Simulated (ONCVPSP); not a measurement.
## Transferability test, ONCV potential for uranium

ONCVPSP 4.0.1 input, shortened (lines: element, Z, core and valence counts, functional; n l f; lmax; l rc ep ncon nbas qcut; lloc lpopt rc5 dvloc0; l nproj debl; icmod fcfact rcfact), LDA (Perdew-Wang 92), fully relativistic:

```
  U 92.00   13    5  -001012      upf
    1    0    2.00
    2    0    2.00
    2    1    6.00
    3    0    2.00
    3    1    6.00
    3    2   10.00
    4    0    2.00
    4    1    6.00
    4    2   10.00
    4    3   14.00
    5    0    2.00
    5    1    6.00
    5    2   10.00
    5    3    3.00
    6    0    2.00
    6    1    6.00
    6    2    1.00
    7    0    2.00
    3
    0    2.26    0.00    5   10    4.50
    1    2.80    0.00    3    7    4.60
    2    2.50    0.00    4    8    4.50
    3    1.62    0.00    3    7   11.60
    4    5    1.52    6.00
    0    2    1.10
    1    1    0.50
    2    2    1.40
    3    2    1.50
    3    3.00    1.20
```

Open shells are filled in proportion to 2j + 1.

Energies are relative to the spin-unpolarised reference configuration 5f3 6s2 6p6 6d1 7s2; without spin polarisation the order of configurations can differ from experiment. Not all tests gave a result: 1 of 4 tests not solved or not reliable.

```json
{"valence configuration": "5f3 6s2 6p6 6d1 7s1", "charge": "+1", "ΔE all-electron (eV)": "6.929", "error AE − PS (meV)": "-0.1"}
{"valence configuration": "5f3 6s2 6p6 6d1 7s0", "charge": "+2", "ΔE all-electron (eV)": "19.266", "error AE − PS (meV)": "-0.7"}
{"valence configuration": "5f2 6s2 6p6 6d2 7s2", "charge": "0", "ΔE all-electron (eV)": "1.966", "error AE − PS (meV)": "+37"}
```

Note: no bound ghost flagged; GHOST(+) flagged for s at 90.8 eV.

Timing: the ONCVPSP run behind this took 9.7 s (wall time) on one thread (processor not recorded).
